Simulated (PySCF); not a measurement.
**Magnetisability: [Co(CN)(NH3)5]2+, [CH15CoN6]2+, charge +2**

Geometry:
```json
{"atom": "Co1", "x (Å)": "0.002", "y (Å)": "-0.003", "z (Å)": "0.191"}
{"atom": "C2", "x (Å)": "-0.006", "y (Å)": "-0.019", "z (Å)": "2.042"}
{"atom": "N3", "x (Å)": "-0.006", "y (Å)": "-0.027", "z (Å)": "3.189"}
{"atom": "N4", "x (Å)": "0.010", "y (Å)": "-0.005", "z (Å)": "-1.875"}
{"atom": "H5", "x (Å)": "0.825", "y (Å)": "-0.466", "z (Å)": "-2.274"}
{"atom": "H6", "x (Å)": "0.004", "y (Å)": "0.926", "z (Å)": "-2.286"}
{"atom": "H7", "x (Å)": "-0.794", "y (Å)": "-0.481", "z (Å)": "-2.280"}
{"atom": "N8", "x (Å)": "1.982", "y (Å)": "0.004", "z (Å)": "0.186"}
{"atom": "H9", "x (Å)": "2.396", "y (Å)": "-0.807", "z (Å)": "-0.275"}
{"atom": "H10", "x (Å)": "2.365", "y (Å)": "0.008", "z (Å)": "1.132"}
{"atom": "H11", "x (Å)": "2.391", "y (Å)": "0.818", "z (Å)": "-0.276"}
{"atom": "N12", "x (Å)": "-1.977", "y (Å)": "0.008", "z (Å)": "0.173"}
{"atom": "H13", "x (Å)": "-2.376", "y (Å)": "0.586", "z (Å)": "-0.568"}
{"atom": "H14", "x (Å)": "-2.363", "y (Å)": "0.368", "z (Å)": "1.048"}
{"atom": "H15", "x (Å)": "-2.396", "y (Å)": "-0.915", "z (Å)": "0.057"}
{"atom": "N16", "x (Å)": "-0.005", "y (Å)": "1.980", "z (Å)": "0.207"}
{"atom": "H17", "x (Å)": "0.095", "y (Å)": "2.342", "z (Å)": "1.156"}
{"atom": "H18", "x (Å)": "-0.868", "y (Å)": "2.393", "z (Å)": "-0.149"}
{"atom": "H19", "x (Å)": "0.749", "y (Å)": "2.411", "z (Å)": "-0.330"}
{"atom": "N20", "x (Å)": "-0.005", "y (Å)": "-1.980", "z (Å)": "0.217"}
{"atom": "H21", "x (Å)": "-0.672", "y (Å)": "-2.349", "z (Å)": "0.896"}
{"atom": "H22", "x (Å)": "0.889", "y (Å)": "-2.384", "z (Å)": "0.499"}
{"atom": "H23", "x (Å)": "-0.240", "y (Å)": "-2.410", "z (Å)": "-0.679"}
```

Total charge +2.

Computed with PySCF 2.14.0, GIAO PBE/def2-SVP (def2-TZVP on Co) magnetisability, rotational g tensor and spin-rotation constants, non-relativistic, gas phase. Geometry: GFN2-xTB.

For an ion the centre-of-mass motion in the field is neglected.

Problem. How diamagnetic is it, and how anisotropic?

Solution. Isotropic -880 × 10⁻³⁰ J/T², or -53.0 × 10⁻⁶ cm³/mol; principal values -925, -917, -797 × 10⁻³⁰ J/T², anisotropy 124 × 10⁻³⁰ J/T² (root of half the summed squared differences of the principal values). The susceptibility is in cgs units.

Problem. Split it along the inertial axes a, b, c into diamagnetic and paramagnetic parts about the centre of mass, with the quadrupole moment.

Solution. 
| axis | χ (10⁻⁶ cm³/mol) | diamagnetic (10⁻⁶ cm³/mol) | paramagnetic (10⁻⁶ cm³/mol) | summed x² of all electrons (Å²) | quadrupole Θ (D Å) |
| --- | --- | --- | --- | --- | --- |
| a | -48.0 | -827.0 | 779.0 | 145.3 | -22.51 |
| b | -55.5 | -1030.0 | 974.6 | 97.5 | +11.26 |
| c | -55.5 | -1030.0 | 974.6 | 97.5 | +11.26 |

Anisotropies 2χaa − χbb − χcc = +14.9 and 2χbb − χaa − χcc = -7.5 × 10⁻⁶ cm³/mol. Θ is traceless in Buckingham's convention.

Problem. And the rotational g tensor?

Solution. 
```
axis  rotational constant (GHz)        g  nuclear part  electronic part
   a                     1.7070  +0.0070        0.6317          -0.6247
   b                     1.2832  -0.0022        0.5853          -0.5875
   c                     1.2821  -0.0022        0.5848          -0.5870
```
Prolate top; isotopes 12C, 59Co, 1H, 14N; no vibrational averaging.

Time and hardware: the PySCF run behind this (23 atoms in its input) took 8.3 min (wall time) on one thread of Intel Xeon at 2.5 GHz, with a peak memory of 1.4 GiB. The host was shared with other jobs, which can slow a run.
